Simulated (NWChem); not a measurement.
System: C4H6O; SMILES CC1=CCO1

NWChem input:

```
start job
memory heap 200 mb stack 900 mb global 1100 mb
geometry units angstroms noautosym nocenter noautoz
  C      0.051644     1.881515     0.014858
  C     -0.106732     0.414455     0.002385
  C     -1.044569    -0.528901    -0.202039
  C      0.042836    -1.528451     0.070300
  O      0.958255    -0.418250     0.266636
  H      0.399297     2.223383     1.002755
  H      0.805463     2.194226    -0.725171
  H     -0.901700     2.373384    -0.217529
  H     -2.101455    -0.560533    -0.449816
  H     -0.036857    -2.131049     0.989777
  H      0.376285    -2.160723    -0.768723
end
basis spherical
  C library def2-svp
  O library def2-svp
  H library def2-svp
end
dft
  xc b3lyp
  iterations 150
end
cosmo
  do_cosmo_smd true
  solvent water
end
task dft energy
```

Excerpt of the output:

```
             Northwest Computational Chemistry Package (NWChem) 7.3.0
             --------------------------------------------------------

                             Geometry "geometry" -> ""
                             -------------------------

 Output coordinates in angstroms (scale by  1.889725989 to convert to a.u.)

  No.       Tag          Charge          X              Y              Z
 ---- ---------------- ---------- -------------- -------------- --------------
    1 C                    6.0000     0.05164400     1.88151500     0.01485800
    2 C                    6.0000    -0.10673200     0.41445500     0.00238500
    3 C                    6.0000    -1.04456900    -0.52890100    -0.20203900
    4 C                    6.0000     0.04283600    -1.52845100     0.07030000
    5 O                    8.0000     0.95825500    -0.41825000     0.26663600
    6 H                    1.0000     0.39929700     2.22338300     1.00275500
    7 H                    1.0000     0.80546300     2.19422600    -0.72517100
    8 H                    1.0000    -0.90170000     2.37338400    -0.21752900
    9 H                    1.0000    -2.10145500    -0.56053300    -0.44981600
   10 H                    1.0000    -0.03685700    -2.13104900     0.98977700
   11 H                    1.0000     0.37628500    -2.16072300    -0.76872300

 Effective nuclear repulsion energy (a.u.)     170.6797814318

                                 NWChem DFT Module
                                 -----------------

 Summary of "ao basis" -> "ao basis" (spherical)
 ------------------------------------------------------------------------------
       Tag                 Description            Shells   Functions and Types
 ---------------- ------------------------------  ------  ---------------------
 C                          def2-svp                 6       14   3s2p1d
 O                          def2-svp                 6       14   3s2p1d
 H                          def2-svp                 3        5   2s1p

 in cosmo_initialize ...
 calling solv_data for solv:h2o

 solvent parameters
 solvname_short: h2o
 solvname_long:  water
 dielec:       78.4000
 dielecinf:     1.7769
 aqueous SMD model solvent descriptors
 dielec:       78.4000
 sola:          0.8200

          ---------------
          -cosmo- solvent
          ---------------
 Cosmo: York-Karplus, doi: 10.1021/jp992097l
 dielectric constant -eps-     =  78.40
 screen = (eps-1)/(eps    )    =   0.98724
 surface charge correction     = lagrangian

   van der Waals surface
 --------------------------

 ---------- ATOMIC COORDINATES (A.U.) ------------ VDWR(ANG.) --
     1    0.09759301    3.55554779    0.02807755     1.850
     2   -0.20169423    0.78320638    0.00450700     1.850
     3   -1.97394919   -0.99947797   -0.38179835     1.850
     4    0.08094830   -2.88835358    0.13284774     1.850
     5    1.81083938   -0.79037789    0.50386898     1.520
     6    0.75456192    4.20158464    1.89493218     1.200
     7    1.52210436    4.14648590   -1.37037448     1.200
     8   -1.70396592    4.48504543   -0.41107020     1.200
     9   -3.97117413   -1.05925378   -0.85002899     1.200
    10   -0.06964963   -4.02709868    1.87040732     1.200
    11    0.71107554   -4.08317441   -1.45267583     1.200
 number of segments per atom =        128
 number of   points per atom =        128
 atom (   nspa,  nppa )
 ----------------------
    1 (     58,     0 )       0
    2 (     37,     0 )       0
    3 (     56,     0 )       0
    4 (     54,     0 )       0
    5 (     52,     0 )       0
    6 (     58,     0 )       0
    7 (     56,     0 )       0
    8 (     56,     0 )       0
    9 (     51,     0 )       0
   10 (     55,     0 )       0
   11 (     55,     0 )       0
 number of -cosmo- surface points =      588
 molecular surface =    104.841 angstrom**2
 molecular volume  =     80.529 angstrom**3
 -lineq- algorithm             =   0
 -bem- low  level              =   3
 -bem- from -octahedral-
 gaussian surface charge width =   4.50000
 degree of switching           =   1.00000
 switching function tolerance  =   0.00010
 atomic radii =
 --------------
    1  6.000  1.850
    2  6.000  1.850
    3  6.000  1.850
    4  6.000  1.850
    5  8.000  1.520
    6  1.000  1.200
    7  1.000  1.200
    8  1.000  1.200
    9  1.000  1.200
   10  1.000  1.200
   11  1.000  1.200
 ...... end of -cosmo- initialization ......

 nat:                    11
 ixmem:                  6636
 calling mnsol_interface()
 G(SMD-CDS) energy (kcal/mol)  =     2.838
 SMD-CDS SASA (angstrom**2)    =   135.798

            General Information
            -------------------
          SCF calculation type: DFT
          Wavefunction type:  closed shell.
          No. of atoms     :    11
          No. of electrons :    38
           Alpha electrons :    19
            Beta electrons :    19
          Charge           :     0
          Spin multiplicity:     1
          Use of symmetry is: off; symmetry adaption is: off
          Maximum number of iterations: 150
          AO basis - number of functions:   100
                     number of shells:    48
          Convergence on energy requested:  1.00D-06
          Convergence on density requested:  1.00D-05
          Convergence on gradient requested:  5.00D-04

              XC Information
              --------------
                         B3LYP Method XC Potential
                     Hartree-Fock (Exact) Exchange  0.200
                        Slater Exchange Functional  0.800 local
                    Becke 1988 Exchange Functional  0.720 non-local
              Lee-Yang-Parr Correlation Functional  0.810
                  VWN I RPA Correlation Functional  0.190 local

             Grid Information
             ----------------
          Grid used for XC integration:  medium
          Radial quadrature: Mura-Knowles
          Angular quadrature: Lebedev.
          Tag              B.-S. Rad. Rad. Pts. Rad. Cut. Ang. Pts.
          ---              ---------- --------- --------- ---------
          C                   0.70       49          11.0       434
          O                   0.60       49          10.0       434
          H                   0.35       45          12.0       434
          Grid pruning is: on
          Number of quadrature shells:   515
          Spatial weights used:  Erf1

      Superposition of Atomic Density Guess
      -------------------------------------

 Sum of atomic energies:        -228.18607004

      Non-variational initial energy
      ------------------------------

 Total energy =    -231.467765
 1-e energy   =    -645.917753
 2-e energy   =     243.770206
 HOMO         =      -0.253417
 LUMO         =       0.049211

   convergence    iter        energy       DeltaE   RMS-Dens  Diis-err
 ---------------- ----- ----------------- --------- --------- ---------
     COSMO gas phase
 d= 0,ls=0.0,diis     1   -230.9537357495 -4.02D+02  1.08D-02  5.56D-01
 d= 0,ls=0.0,diis     2   -230.9611292541 -7.39D-03  5.35D-03  6.06D-01
 d= 0,ls=0.0,diis     3   -231.0168099202 -5.57D-02  1.49D-03  6.45D-02
 d= 0,ls=0.0,diis     4   -231.0223661585 -5.56D-03  5.74D-04  4.92D-03
 d= 0,ls=0.0,diis     5   -231.0228358375 -4.70D-04  2.31D-04  5.56D-04
  Resetting Diis
 d= 0,ls=0.0,diis     6   -231.0228956325 -5.98D-05  6.73D-05  9.77D-05
 d= 0,ls=0.0,diis     7   -231.0229078995 -1.23D-05  1.18D-05  5.53D-07
 d= 0,ls=0.0,diis     8   -231.0229078496  4.98D-08  7.36D-06  9.35D-07

   convergence    iter        energy       DeltaE   RMS-Dens  Diis-err
 ---------------- ----- ----------------- --------- --------- ---------
     COSMO solvation phase
 d= 0,ls=0.0,diis     1   -231.0249268386 -2.02D-03  1.94D-03  3.23D-03
 d= 0,ls=0.0,diis     2   -231.0256048371 -6.78D-04  4.34D-04  2.69D-03
 d= 0,ls=0.0,diis     3   -231.0258213842 -2.17D-04  1.61D-04  5.23D-04
 d= 0,ls=0.0,diis     4   -231.0258665738 -4.52D-05  5.64D-05  4.77D-05
 d= 0,ls=0.0,diis     5   -231.0258723769 -5.80D-06  1.31D-05  2.23D-06
 d= 0,ls=0.0,diis     6   -231.0258726103 -2.33D-07  4.56D-06  4.12D-07

         Total DFT energy =     -231.025872610272
      One electron energy =     -650.796456361734
           Coulomb energy =      281.187539866733
    Exchange-Corr. energy =      -32.502278958340
 Nuclear repulsion energy =      170.679781431772

             COSMO energy =        0.405541411297

 Numeric. integr. density =       37.999998523986

                                COSMO-SMD solvation results
                                ---------------------------

             internal energy in gas <Psi(g)|H|Psi(g)> =      -231.022907849636
         internal energy in solvent <Psi(s)|H|Psi(s)> =      -231.021755346932
                               delta internal energy  =         0.001152502703 (    0.72 kcal/mol)
   total free energy in solvent <Psi(s)|H+V/2|Psi(s)> =      -231.030394748343
 polarization energy contribution <Psi(s)|V/2|Psi(s)> =        -0.008639401410 (   -5.42 kcal/mol)
    total free energy in solvent including G(SMD-CDS) =      -231.025872610272
                       G(SMD-CDS) energy contribution =         0.004522138070 (    2.84 kcal/mol)
     1 M fixed-concentration free energy of solvation =        -0.002964760637 (   -1.86 kcal/mol)

                       DFT Final Molecular Orbital Analysis
                       ------------------------------------

 Vector   17  Occ=2.000000D+00  E=-3.446165D-01
              MO Center= -9.2D-02, -6.3D-01,  2.3D-02, r^2= 2.5D+00
   Bfn.  Coefficient  Atom+Function         Bfn.  Coefficient  Atom+Function
  ----- ------------  ---------------      ----- ------------  ---------------
    60      0.305365   5 O  px               46     -0.282113   4 C  px
    33     -0.272973   3 C  py               63      0.227313   5 O  px
    19      0.211458   2 C  py               47      0.211452   4 C  py
    32      0.198428   3 C  px                5     -0.176466   1 C  py
    45      0.174526   4 C  s                86     -0.165151   9 H  s

 Vector   18  Occ=2.000000D+00  E=-3.259659D-01
              MO Center=  4.7D-01, -5.9D-01,  1.6D-01, r^2= 2.7D+00
   Bfn.  Coefficient  Atom+Function         Bfn.  Coefficient  Atom+Function
  ----- ------------  ---------------      ----- ------------  ---------------
    62      0.428947   5 O  pz               65      0.306449   5 O  pz
    48     -0.251382   4 C  pz               91     -0.232532  10 H  s
    96      0.232434  11 H  s                20      0.200630   2 C  pz
    23      0.161397   2 C  pz                6     -0.141922   1 C  pz
    92     -0.125829  10 H  s                97      0.125805  11 H  s

 Vector   19  Occ=2.000000D+00  E=-2.290905D-01
              MO Center= -3.5D-01, -2.2D-01, -4.4D-02, r^2= 2.1D+00
   Bfn.  Coefficient  Atom+Function         Bfn.  Coefficient  Atom+Function
  ----- ------------  ---------------      ----- ------------  ---------------
    34      0.416613   3 C  pz               37      0.351014   3 C  pz
    62     -0.325286   5 O  pz               20      0.294262   2 C  pz
    65     -0.273150   5 O  pz               23      0.164982   2 C  pz
    32     -0.097873   3 C  px               72     -0.095011   6 H  s
    77      0.094890   7 H  s                71     -0.086561   6 H  s

 Vector   20  Occ=0.000000D+00  E= 2.128884D-02
              MO Center= -3.1D-01,  8.4D-02, -4.0D-02, r^2= 3.1D+00
   Bfn.  Coefficient  Atom+Function         Bfn.  Coefficient  Atom+Function
  ----- ------------  ---------------      ----- ------------  ---------------
    23      0.572416   2 C  pz               37     -0.531478   3 C  pz
    20      0.469952   2 C  pz               34     -0.361904   3 C  pz
    72     -0.362704   6 H  s                77      0.362637   7 H  s
    92      0.258811  10 H  s                97     -0.258797  11 H  s
    65     -0.188345   5 O  pz               62     -0.177447   5 O  pz

 Vector   21  Occ=0.000000D+00  E= 7.851961D-02
              MO Center= -1.1D-02,  1.9D+00, -7.5D-05, r^2= 5.9D+00
   Bfn.  Coefficient  Atom+Function         Bfn.  Coefficient  Atom+Function
  ----- ------------  ---------------      ----- ------------  ---------------
     3      2.870462   1 C  s                82     -1.180170   8 H  s
    72     -1.135984   6 H  s                77     -1.135469   7 H  s
    22     -0.419498   2 C  py               17     -0.399974   2 C  s
    87     -0.392083   9 H  s                59      0.331909   5 O  s
    50     -0.317276   4 C  py               35     -0.280784   3 C  px

 Vector   22  Occ=0.000000D+00  E= 8.976660D-02
              MO Center=  1.8D-01, -1.7D+00,  1.0D-01, r^2= 5.5D+00
   Bfn.  Coefficient  Atom+Function         Bfn.  Coefficient  Atom+Function
  ----- ------------  ---------------      ----- ------------  ---------------
    45      2.204911   4 C  s                92     -1.293988  10 H  s
    97     -1.295519  11 H  s                 3     -0.695527   1 C  s
    50     -0.510468   4 C  py               31     -0.472595   3 C  s
    36      0.371744   3 C  py               72      0.370131   6 H  s
    77      0.369788   7 H  s                59      0.345527   5 O  s

     Multipole analysis of the density
     ---------------------------------

     L   x y z        total         alpha         beta         nuclear
     -   - - -        -----         -----         ----         -------
     0   0 0 0     -0.000000    -19.000000    -19.000000     38.000000

     1   1 0 0     -0.515486     -0.131270     -0.131270     -0.252945
     1   0 1 0      0.097448      0.025673      0.025673      0.046102
     1   0 0 1     -0.121027     -1.267486     -1.267486      2.413945

     2   2 0 0    -23.383342    -47.703111    -47.703111     72.022881
     2   1 1 0      0.468876     -1.536440     -1.536440      3.541757
     2   1 0 1     -0.182947     -7.168292     -7.168292     14.153637
     2   0 2 0    -17.950267   -123.751620   -123.751620    229.552974
     2   0 1 1      0.032349      1.437705      1.437705     -2.843061
     2   0 0 2    -22.842091    -18.913719    -18.913719     14.985347
```

Level: B3LYP/def2-SVP, SMD on the gas-phase geometry. Geometry: optimised at PBE0/def2-SVP. Solvent: water.
